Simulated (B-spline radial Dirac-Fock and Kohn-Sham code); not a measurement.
## Ionisation energies of neptunium ions, computed and tabulated

These are calculated numbers from a radial finite-basis atomic code; the model is Dirac-Fock energy differences between relaxed states, corrected for Breit and QED terms. Each value is the difference of the configuration-average energies of two neighbouring ions in their tabulated ground configurations. Correlation and solid-state effects are left out. NIST's values refer to the lowest levels; many for high charge states are themselves semi-empirical or theoretical. Where a p, d or f shell is open in either ion the computed value averages over both j values and all terms, while the table refers to the lowest levels; that difference holds spin-orbit splitting (largest in heavy or highly charged ions), term energies where several electrons share open shells, and correlation, and it can reach 10 % or more.

```tsv
ion	configuration	computed (eV)	NIST (eV)	kind	NIST − computed (eV)
Np¹¹⁺	[Xe] 4f14 5d10 6s2 6p2	169.2	179 ± 2.5	theoretical	+9.80
Np¹²⁺	[Xe] 4f14 5d10 6s2 6p1	184.8	196 ± 3	theoretical	+11.17
Np¹³⁺	[Xe] 4f14 5d10 6s2	233.2	233 ± 3	theoretical	-0.24
Np¹⁴⁺	[Xe] 4f14 5d10 6s1	252.0	252 ± 3	theoretical	-0.02
Np¹⁵⁺	[Xe] 4f14 5d10	359.6	355 ± 3	theoretical	-4.59
Np¹⁶⁺	[Xe] 4f14 5d9	386.6	382 ± 3	theoretical	-4.64
Np¹⁷⁺	[Xe] 4f14 5d8	414.2	408 ± 3	theoretical	-6.15
Np¹⁸⁺	[Xe] 4f14 5d7	442.1	438 ± 3	theoretical	-4.11
Np¹⁹⁺	[Xe] 4f14 5d6	470.5	466 ± 4	theoretical	-4.50
Np²⁰⁺	[Xe] 4f14 5d5	499.3	495 ± 4	theoretical	-4.32
Np²¹⁺	[Xe] 4f14 5d4	528.6	535 ± 4	theoretical	+6.43
```

Question: Where in this range is the largest relative jump, and why?

Answer: From Np¹⁴⁺ (252.0 eV) to Np¹⁵⁺ (359.6 eV), a factor of 1.43. The configuration goes from [Xe] 4f14 5d10 6s1 to [Xe] 4f14 5d10, so the next electron comes out of a deeper subshell.
